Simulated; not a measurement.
Reactions of `C=C[SiH2][SiH2]O`.

Program: an electronic-structure code. Geometries: PBE0-D4/def2-TZVP. ΔE: electronic, gas phase. CCSD(T)/CBS adds triple-zeta CCSD(T) − MP2 to the extrapolated MP2 energy (def2 sets, frozen cores). This one scheme is used for every species. For Ge outer-core shells are correlated without core-valence functions, which leaves a few kJ/mol of doubt a bond. Scalar relativity is left out up to krypton. One conformer a species, not always the lowest.

```csv
reaction,MP2/CBS(def2) (eV)
`C=C[SiH2][SiH2]O` + `CN[SiH3]` → `CN([SiH3])[SiH2]O` + `C=C[SiH3]`,-0.95
`C=C[SiH2][SiH2]O` + `[NH2][GeH2][OH]` → `O[SiH2][NH][GeH2][OH]` + `C=C[SiH3]`,-1.07
`C=C[SiH2][SiH2]O` + `C=N` → `C=C[SiH2]C=N` + silanol,0.00
`C=C[SiH2][SiH2]O` + GeH₄ → `O[SiH2][SiH2][GeH3]` + ethylene,-0.24
`C=C[SiH2][SiH2]O` + `[OH][GeH3]` → `O[SiH2][O][GeH3]` + `C=C[SiH3]`,-1.49
`C=C[SiH2][SiH2]O` + `N[Si](O)(F)F` → `O[SiH2]N[Si](O)(F)F` + `C=C[SiH3]`,-0.92
```

Task: Give the CCSD(T)/CBS values in the same order. (An estimate is asked.)

Result: The calculation gave: -0.87, -1.01, 0.05, -0.27, -1.43, -0.87 eV.

Largest T1 diagnostic: 0.012, for `C=C[SiH2]C=N`.

Wall times of runs on species here: PBE0-D4/def2-TZVP vibrational analysis (10 runs), 11 s to 2.8 min each. They ran on 2 to 4 threads of various AMD EPYC, Arm Neoverse and Intel Xeon processors (where recorded). Some shared hosts; development build.
